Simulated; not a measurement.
Reactions of C3FGeN3 (`N#[C][Ge]([F])([C]#N)[C]#N`).

Gas-phase electronic energies from the program, PBE0-D4/def2-TZVP geometries. CCSD(T)/CBS is the MP2 limit (def2-TZVPP, def2-QZVPP) plus CCSD(T) − MP2 in def2-TZVPP, frozen cores. This one scheme is used for every species, atoms too. For atomizations the MP2-based limit and the directly extrapolated one differ by several kJ/mol either way, and by 10 to 25 for some Ge, Se and Sn compounds, so smaller differences from it don't rank the levels. DFT in def2-TZVPP. Open shells (•) are unrestricted, without spin–orbit coupling. Spin–orbit coupling would lower the free atoms: a little for C, F; clearly for Ge. Bonds to Ge are less sure, by a few kJ/mol each and by 10 to 20 or more in all where they break to atoms, as the def2 sets lack core-valence functions. Scalar relativity is left out up to krypton.

| reaction | CCSD(T)/CBS(def2) (kJ/mol) |
| --- | --- |
| `N#[C][Ge]([F])([C]#N)[C]#N` + H–F → `N#[C][Ge]([F])([F])[C]#N` + `C#N` | -55 |
| `N#[C][Ge]([F])([C]#N)[C]#N` + H₂ → `N#[C][GeH]([C]#N)[C]#N` + H–F | 9 |
| `N#[C][Ge]([F])([C]#N)[C]#N` + HCl → `N#[C][Ge]([Cl])([C]#N)[C]#N` + H–F | -19 |
| `N#[C][Ge]([F])([C]#N)[C]#N` → 3 C• + F• + Ge• + 3 N• | 3890 |
| `N#[C][Ge]([F])([C]#N)[C]#N` + `C#N` → `N#[C][Ge]([C]#N)([C]#N)[C]#N` + H–F | ? |

(1) Fill in the missing values. (Estimate.)

Largest T1 diagnostic: 0.014, for `N#[C][Ge]([C]#N)([C]#N)[C]#N`.

Results:

(1) Computed: `N#[C][Ge]([F])([C]#N)[C]#N` + `C#N` → `N#[C][Ge]([C]#N)([C]#N)[C]#N` + H–F: +47.1 kJ/mol.

Wall-clock times of runs on species here (2 to 9 atoms): CCSD(T)/def2-QZVPP single point (4 runs), 0.15 to 3.6 s each on 2 threads; PBE0-D4/def2-TZVP vibrational analysis (9 runs), 0.15 s to 4.5 min each on 2 to 4 threads, plus one NVIDIA H100 GPU for one of the runs. They ran on various AMD EPYC, Arm Neoverse and Intel Xeon processors (where recorded). Some hosts and some GPUs were shared with other jobs. The program was a development build.
